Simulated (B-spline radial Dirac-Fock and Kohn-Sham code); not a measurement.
# The Ds atom: differential elastic cross section for electrons at 334 eV

Level of theory: relativistic (Dirac) partial waves in the static field of the Dirac-Fock atom with Furness-McCarthy exchange, without polarisation or absorption potentials; a radial B-spline solver.

The run's input, task.json:

```json
{"items": [{
  "Z": 110,
  "q": 0,
  "cfg": [[1, 0, 2], [2, 0, 2], [2, 1, 6], [3, 0, 2], [3, 1, 6], [3, 2, 10], [4, 0, 2], [4, 1, 6], [4, 2, 10], [4, 3, 14], [5, 0, 2], [5, 1, 6], [5, 2, 10], [5, 3, 14], [6, 0, 2], [6, 1, 6], [6, 2, 9], [7, 0, 1]],
  "A": 282,
  "rrms": 6.0522,
  "do": "elastic",
  "energies": [[334.0, 0]],
  "theta": [5, 10, 15, 20, 25, 30, 35, 40, 45, 50, 55, 60, 65, 70, 75, 80, 85, 90, 95, 100, 105, 110, 115, 120, 125, 130, 135, 140, 145, 150, 155, 160, 165, 170, 175]
}]}
```

Run with: `python xray2_run.py task.json out`

```
θ (°)  dσ/dΩ (Å²/sr)  Sherman function
    5           20.2             0.000
   10           9.13            -0.004
   15           2.42            -0.023
   20          0.305            -0.165
   25          0.226            -0.083
   30          0.522             0.045
   35          0.596             0.095
   40          0.426             0.157
   45          0.185             0.283
   50         0.0319             0.660
   55         0.0153            -0.983
   60         0.0880            -0.508
   65          0.166            -0.363
   70          0.192            -0.314
   75          0.158            -0.299
   80         0.0973            -0.274
   85         0.0498            -0.096
   90         0.0353             0.377
   95         0.0451             0.538
  100         0.0556             0.486
  105         0.0496             0.451
  110         0.0291             0.429
  115         0.0128             0.022
  120         0.0202            -0.556
  125         0.0552            -0.356
  130          0.100            -0.235
  135          0.127            -0.179
  140          0.115            -0.156
  145         0.0681            -0.161
  150         0.0177            -0.203
  155        0.00746             0.348
  160         0.0690             0.094
  165          0.201             0.039
  170          0.365             0.018
  175          0.500             0.008
```

The total elastic cross section is 3.77 Å², the first transport cross section 1.09 Å² and the second, weighted with (3/2) sin²θ, 1.26 Å². The mean deflection is ⟨1 − cos θ⟩ = 0.290, and 11 % of the collisions scatter beyond 90°.

On this grid of angles the cross section has minima near 25°, 55°, 90°, 115°, 155°, from interference among the few low partial waves with large phase shifts.

Phase shifts modulo π (rad) for κ = −1 to −5: -0.745, -0.303, 0.274, 0.519, 0.348.

Values without a named source are computed, but for edge energies of neutral atoms, which are taken from tables.
